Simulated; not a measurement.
An input meant for the cluster PbSe₂⁻ (charge -1, doublet).

```yaml
crystal:
  periodic: [false, false, false]
  atoms:
    - {symbol: Pb, position_ang: [-0.379975, 0.572525, -0.285051]}
    - {symbol: Se, position_ang: [-1.302937, -1.740553, -0.788309]}
    - {symbol: Se, position_ang: [1.682902, 1.168029, 1.073360]}
basis:
  gaussian: {orbitals: def2-SVPD}
total_charge: -1
magnetization: {spin_polarized: true, initial_magnetization: 1}
hamiltonian: {xc: {name: PBE1PBE}}
scf: {omitted_lower_state_checks: [starts]}
```

```sh
$ dft run in.yaml --threads 4 --pin off --events-out ev --progress --plain --max-ram 3916MiB
```

Shortened log:

```
Error: YAML parse error: error: line 11 column 19: hamiltonian.xc: no functional is named "PBE1PBE"; the names, which are not case-sensitive, are SVWN5, SPW92, PBE, PBE0, PBEsol, revPBE, revPBE0, RPBE, rPW86-PBE, HSE06, wPBEh, LC-wPBE, HISS, HF, BLYP, B3LYP, B3LYP5, BHLYP, CAM-B3LYP, r2SCAN, r2SCANh, r2SCAN0, r2SCAN50, B97, wB97, wB97X, wB97X-V, B97M-V, wB97M-V, B2PLYP, B2GP-PLYP, PBE0-DH, PBE-QIDH
 9 | total_charge: -1
10 | magnetization: {spin_polarized: true, initial_magnetization: 1}
11 | hamiltonian: {xc: {name: PBE1PBE}}
12 | scf: {omitted_lower_state_checks: [starts]}
```

In this input the method's name isn't one that the program takes here. The input was rejected before any iteration.

Time and hardware: the run behind this (3 atoms in its input) lasted 0.05 s of wall time on 4 threads of Arm Neoverse V2. The host was shared, and the program was a development build.
